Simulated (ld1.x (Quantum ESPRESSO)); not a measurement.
# Cf (Z = 98): ultrasoft pseudisation with revPBE, fully relativistic reference atom.

```json
{
 "Element": "californium (Cf)",
 "Generator": "ld1.x (Quantum ESPRESSO) 7.5",
 "Type": "ultrasoft",
 "Functional": "revPBE",
 "Relativity": "fully relativistic",
 "Frozen core": "[Xe] 4f14 5d10",
 "Valence charge": "20",
 "Reference configuration": "5f9 6s2 6p6 6d0 7s0 7p0 (charge +3)",
 "Partial waves": "6s (bound): rcut 1.80, rcutus 2.35 bohr; 7s (bound, empty): rcut 1.80, rcutus 2.35 bohr; 6p (bound): rcut 2.20, rcutus 2.60 bohr; 7p (bound, empty): rcut 2.20, rcutus 2.60 bohr; 6d (bound, empty): rcut 2.70, rcutus 4.46 bohr; 6d channel at -0.75 Ry: rcut 2.70, rcutus 4.46 bohr; 5f (bound): rcut 1.15, rcutus 1.40 bohr; 5f channel at -1.9 Ry: rcut 1.15, rcutus 1.40 bohr",
 "Local potential": "all-electron potential smoothed inside 1.95 bohr (lloc = -1)",
 "Core correction": "Bessel-smoothed model core inside 1.30 bohr",
 "Augmentation charge": "built from norm-conserving waves at rcut, not smoothed further"
}
```

Open shells are filled in proportion to 2j + 1 (rel_dist='average').

All-electron outer shells of the reference configuration (revPBE, scalar-relativistic, ld1.x):

| shell | level (eV) | outermost node (bohr) | outermost maximum (bohr) |
| --- | --- | --- | --- |
| 5p | -292.14 | 0.37 | 0.63 |
| 5d | -156.22 | 0.39 | 0.71 |
| 6s | -84.73 | 0.69 | 1.18 |
| 6p | -51.36 | 0.79 | 1.42 |
| 5f | -32.79 | 0.38 | 0.86 |
| 7s | -23.88 | 1.52 | 2.79 |
| 6d | -23.26 | 0.94 | 1.97 |
| 7p | -17.00 | 1.89 | 3.50 |

Results:

- Configuration tests: test run stopped at test 6 of 7 (negative rho)
- Lowest eigenvalue of the overlap operator: -0.02 (p3/2 channel); it is negative, so in a basis up to 400 Ry S is not positive definite and the file is unfit for use

A Bessel basis up to 400 Ry misses an occupied level by 1.41 Ry, so cutoffs and ghosts were not judged. Its overlap operator is not positive definite in a basis up to 400 Ry (lowest eigenvalue p3/2 -0.02), so the file is unfit for use: the generalised eigenproblem breaks down once the basis is large enough, and its test numbers describe a broken file.

Generation and tests took about 5 s on one core of a shared server CPU.
